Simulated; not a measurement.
Ionisation ladder of osmium, from Os I to Os V. Each ion is in the ground configuration listed by NIST, and IE = E(next ion) - E(this ion). Calculated with a radial shooting solver on a logarithmic mesh with Libxc functionals: scalar-relativistic Kohn-Sham, r2SCAN, spin-polarised, spherical densities, finite nucleus; open shells are filled with parallel spins first (spin-orbit coupling, left out, can overturn this in heavy ions); meta-GGA in the generalised Kohn-Sham scheme; Fermi nuclear charge, rms radius 5.4126 fm.

species      configuration  E (hartree)  IE, Delta-SCF (eV)  -e(HOMO) (eV)     HOMO  <r> HOMO (bohr)  IE, NIST (eV)       kind  error (eV)
Os I     [Xe] 4f14 5d6 6s2  -17252.7326               8.161          4.444  5d down             1.88          8.438       exp.      -0.278
Os II    [Xe] 4f14 5d6 6s1  -17252.4327              17.779         11.746  5d down             1.76             17  semi-emp.      +0.779
Os III       [Xe] 4f14 5d6  -17251.7794              26.048         20.717  5d down             1.71             25     theory      +1.048
Os IV        [Xe] 4f14 5d5  -17250.8221              43.293         36.866    5d up             1.59             41     theory      +2.293
Os V         [Xe] 4f14 5d4  -17249.2311              56.717         49.886    5d up             1.52             55     theory      +1.717

Reference values: NIST Atomic Spectra Database (exp. = measured, semi-emp. = semi-empirical, theory = theoretical value adopted there). The ionisation energy per charge of the ion left behind rises most, in proportion, at Os IV ([Xe] 4f14 5d5), from 8.683 to 10.823 eV. Open shells are spherical and high-spin; term and fine-structure splittings are not resolved. Spin-orbit splitting is averaged out at the scalar-relativistic level.

Timing: 6 timed runs behind this needed 0.24 to 3.8 s of wall time each (median 0.29 s), on one thread (processor not recorded).
